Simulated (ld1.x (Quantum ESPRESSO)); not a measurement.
## PBE RRKJ dataset for Ne (Z = 10), scalar-relativistic all-electron reference.

Input for ld1.x (Quantum ESPRESSO) 7.5:

```
&input
   title='Ne', zed=10., rel=1, dft='PBE', iswitch=3,
   config='[He] 2s2 2p5.5 3d-2',
   nld=3, rlderiv=1.60, eminld=-5.0, emaxld=5.0, deld=0.02
 /
 &inputp
   pseudotype=2, tm=.false., lloc=2,
   nlcc=.false.,
   file_pseudopw='Ne.UPF', file_wfcaegen='ae.wfc', file_wfcncgen='nc.wfc', file_beta='beta', file_chi='chi'
 /
3
2S  1  0   2.00   0.00  0.30  0.30  0.0
2P  2  1   5.50   0.00  1.40  1.40  0.0
3D  3  2  -2.00  -0.15  1.45  1.45  0.0
 &test
   configts(1)='2s2 2p5.5'
 /
```

Command:

```bash
ld1.x < Ne.in > Ne.out
```

Output (shortened: banner, matrices, multipoles, cross overlaps and the repeated all-electron block are left out):

```
[... start of the log left out ...]
     1 0     1S 1( 2.00)       -61.8406       -30.9203      -841.3847
     2 0     2S 1( 2.00)        -3.3498        -1.6749       -45.5765
     2 1     2P 1( 5.50)        -1.6400        -0.8200       -22.3138

     final scf error:  5.0E-15 reached in  22 iterations

     Etot =    -257.375837 Ry,    -128.687919 Ha,   -3501.776662 eV

     Ekin =     257.340184 Ry,     128.670092 Ha,    3501.291575 eV
     Encl =    -615.414053 Ry,    -307.707026 Ha,   -8373.134744 eV
     Eh   =     124.946076 Ry,      62.473038 Ha,    1699.977966 eV
     Exc  =     -24.248045 Ry,     -12.124022 Ha,    -329.911459 eV

     normalization and overlap integrals

     s(1S/1S) =  1.000000  <r> =   0.1579  <r2> =    0.0337  r(max) =   0.1025
     s(2S/2S) =  1.000000  <r> =   0.8810  <r2> =    0.9427  r(max) =   0.6770
     s(2P/2P) =  1.000000  <r> =   0.9279  <r2> =    1.1340  r(max) =   0.6126

     ------------------------ End of All-electron run ------------------------

     --------------------- Generating NC pseudopotential ---------------------

      Generating local pot.: lloc=2, matching radius rcloc =   1.4500
     Message from routine compute phi:
     negative determinant

      ld=  11.048897 f2ae 12.546199 faenor  0.030533
           0        1114        1113   99.227471560502622

 %%%%%%%%%%%%%%%%%%%%%%%%%%%%%%%%%%%%%%%%%%%%%%%%%%%%%%%%%%%%%%%%%%%%%%%%%%%%%%
     Error in routine compute_chi (1):
     n is too large
 %%%%%%%%%%%%%%%%%%%%%%%%%%%%%%%%%%%%%%%%%%%%%%%%%%%%%%%%%%%%%%%%%%%%%%%%%%%%%%

     stopping ...
```

The run stopped because the Bessel-function wave could not be built (negative determinant in compute_phi), and the routine for χ then failed on it.

The run took about 0.06 s on one core of a shared server CPU.
